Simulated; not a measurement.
Total energies of `SC#Cc1ccc(C#Cc2ccc(C#Cc3ccc(C#Cc4ccc(C#Cc5ccc(C#Cc6ccc(S)cc6)cc5)cc4)cc3)cc2)cc1` from the program at PBE0-D4/def2-SVP, gas phase (1 Eh = 27.2114 eV = 2625.5 kJ/mol). The reference geometry is relaxed at PBE-D4/def2-SVP.

```
                state   geometry  energy (Eh)
     charge 0 singlet  reference  -2636.90538
     charge 1 doublet  reference  -2636.67066
    charge -1 doublet  reference  -2636.97206
free S atom (triplet)          –   -397.83788
free C atom (triplet)          –    -37.76066
free H atom (doublet)          –     -0.50029
```

Single mean-field runs in def2-SVP are fitted with def2-universal-jkfit.

(1) Work out the vertical ionisation energy to the doublet.

(2) Work out the vertical electron affinity, to the doublet.

(3) Give the fundamental gap IE − EA, the Mulliken electronegativity (IE + EA)/2 and the hardness (IE − EA)/2.

(4) What is the binding energy per atom against free atoms?

(1) E(charge 1 doublet) − E(charge 0 singlet) = -2636.67066 − (-2636.90538) = 0.23472 Eh = 6.39 eV. For comparison, −ε of the highest occupied level is 5.67 eV at this level, 0.72 eV less.

(2) E(charge 0 singlet) − E(charge -1 doublet) = -2636.90538 − (-2636.97206) = 0.06668 Eh = 1.81 eV. The basis lacks diffuse functions, which makes affinities too small.

(3) From the values in Eh: IE − EA = 0.23472 − 0.06668 = 0.16804 Eh = 4.57 eV; (IE + EA)/2 = 4.10 eV; (IE − EA)/2 = 2.29 eV. The HOMO–LUMO gap of the same run is 3.17 eV, 1.40 eV smaller than the fundamental gap.

(4) Atoms: 2 × (-397.83788) + 48 × (-37.76066) + 26 × (-0.50029) = -2621.19498 Eh. Binding: -2621.19498 − (-2636.90538) = 15.71040 Eh = 427.50 eV, or 5.63 eV for each of 76 atoms (no zero-point energy, no counterpoise term).

Run times: 3 timed runs behind this (PBE0-D4/def2-SVP single point; inputs of 76 atoms) took 5.5 to 14 s of wall time each, on one NVIDIA H100 GPU, with 4 threads of AMD EPYC 7R13. Launch command: `dft run in.yaml --threads 4 --pin off --events-out ev --progress --plain --max-ram 41984MiB --backend cuda --devices 0, --max-vram 37GiB`. The hosts and some GPUs were shared, and the program was a development build.
